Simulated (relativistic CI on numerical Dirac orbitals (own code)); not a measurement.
## Radial parameters of U18+

These numbers are calculated, not measured: Dirac-Coulomb-Breit CI, separate exchange-only KLI orbitals for each configuration, model QED (radiative potential, 1s self-energy scaled to tabulated hydrogen-like ionisation energies), unscaled Slater integrals (own radial code, finite nucleus).

Slater integrals F^k, G^k are unscaled and averaged over j, outside the closed core [Kr] 4d10 4f14; ζ comes from projecting the Hamiltonian with its Breit term on Σ l·s of the shell.

- 5s2.5p6.5d6: F^2(5d,5d) = 130470, F^4(5d,5d) = 89914, ζ(5d) = 30899 cm⁻¹; <r>(5d) = 0.8065, <r^2>(5d) = 0.7305 (bohr units).
- 5s2.5p6.5d5.5f: F^2(5d,5d) = 130600, F^4(5d,5d) = 90001, ζ(5d) = 31125, F^2(5d,5f) = 116280, F^4(5d,5f) = 78569, G^1(5d,5f) = 143310, G^3(5d,5f) = 91121, G^5(5d,5f) = 66176, ζ(5f) = 3926.3 cm⁻¹; <r>(5d) = 0.8053, <r^2>(5d) = 0.7285, <r>(5f) = 0.9377, <r^2>(5f) = 0.9963 (bohr units).
- 5s2.5p5.5d7: ζ(5p) = 316940, F^2(5d,5d) = 130600, F^4(5d,5d) = 89999, F^2(5p,5d) = 135830, G^1(5p,5d) = 168150, G^3(5p,5d) = 107160, ζ(5d) = 31112 cm⁻¹; <r>(5p) = 0.7163, <r^2>(5p) = 0.5743, <r>(5d) = 0.8055, <r^2>(5d) = 0.7288 (bohr units).

(1) Give the Racah parameters of the d shell in 5s2.5p6.5d6.

In this model ζ of a weakly bound d, f or g electron outside closed shells comes out too small, for d by up to a factor of two or three and at times with the wrong sign; that of an outer p electron is too small as well.

Averages of the first 10 configurations, taken without configuration mixing, which lowers the lowest level and can move excited configurations by several eV; other configurations of the list can lie among them:

| Configuration | Parity | States | Average energy above the lowest level (eV) |
| --- | --- | --- | --- |
| 5s2.5p6.5d6 | even | 210 | 18.4 |
| 5s2.5p6.5d5.5f | odd | 3528 | 139.6 |
| 5s2.5p5.5d7 | odd | 720 | 147.6 |
| 5s2.5p6.5d5.6s | even | 504 | 119.0 |
| 5s2.5p4.5d8 | even | 675 | 278.8 |
| 5s2.5p6.5d5.5g | even | 4536 | 239.7 |
| 5s.5p6.5d7 | even | 240 | 256.1 |
| 5s2.5p6.5d5.6p | odd | 1512 | 159.2 |
| 5s2.5p6.5d4.6s2 | even | 210 | 222.9 |
| 5s2.5p6.5d4.5f.6s | odd | 5880 | 241.7 |

## Answers

(1) B = F²/49 − 5F⁴/441 = 1643 cm⁻¹ and C = 35F⁴/441 = 7136 cm⁻¹.

The calculation behind this needed 2.6 s (wall time) on one thread (processor not recorded).
